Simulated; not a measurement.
System: BPH6, charge 0, singlet. BPH6 (SMILES B.P).
B3LYP-D3(BJ)/def2-TZVP minimum from the program:
```xyz
8

B      0.4472     1.0709     0.7449
H      1.5909     0.7859     0.9979
H      0.3181     2.0107     0.0011
H     -0.2889     1.0829     1.6995
P     -0.1786    -0.4276    -0.2975
H      0.4869    -0.7166    -1.5022
H     -1.5071    -0.4016    -0.7581
H     -0.1570    -1.7009     0.2993
```

Total energies in hartree. UHF or UKS for unpaired electrons; spin-orbit terms are left out. Cores are frozen in correlated methods. No relativity. For partners of very few electrons the exact lower level stands in for a higher one.

```csv
species,HF/cc-pV(T+d)Z,CCSD(T)/cc-pV(T+d)Z,HF/cc-pV(Q+d)Z,CCSD(T)/cc-pV(Q+d)Z,CCSDT(Q)/cc-pV(T+d)Z
1: BPH6 (SMILES B.P),-368.90864,-369.27067,-368.91444,-369.29370,-369.27235
2: B (doublet),-24.53207,-24.59810,-24.53297,-24.60084,-24.59852
3: H (doublet),-0.49981,-0.49981,-0.49995,-0.49995,-0.49981
4: P (quartet),-340.71631,-340.82157,-340.71872,-340.82830,-340.82249
```

Q: Work out the atomisation energy (electronic, to ground-state atoms) in kcal/mol: take Hartree-Fock from cc-pV(Q+d)Z, extrapolate the CCSD(T) correlation energy as X^-3 (X = 3, 4), and add CCSDT(Q) - CCSD(T) in cc-pV(T+d)Z. 1 hartree = 627.51 kcal/mol.

A: 
Species 1: correlation (64·(-0.37926) - 27·(-0.36203))/37 = -0.39183; step -0.00168; E1 = -368.91444 + (-0.39183) + (-0.00168) = -369.30795
Species 2: correlation (64·(-0.06787) - 27·(-0.06603))/37 = -0.06921; step -0.00042; E2 = -24.53297 + (-0.06921) + (-0.00042) = -24.60260
Species 3: correlation (64·(0.00000) - 27·(0.00000))/37 = 0.00000; step +0.00000; E3 = -0.49995 + (0.00000) + (+0.00000) = -0.49995
Species 4: correlation (64·(-0.10958) - 27·(-0.10526))/37 = -0.11273; step -0.00092; E4 = -340.71872 + (-0.11273) + (-0.00092) = -340.83237
-1·E1 +1·E2 +6·E3 +1·E4 = 0.87328 hartree = 548.0 kcal/mol.
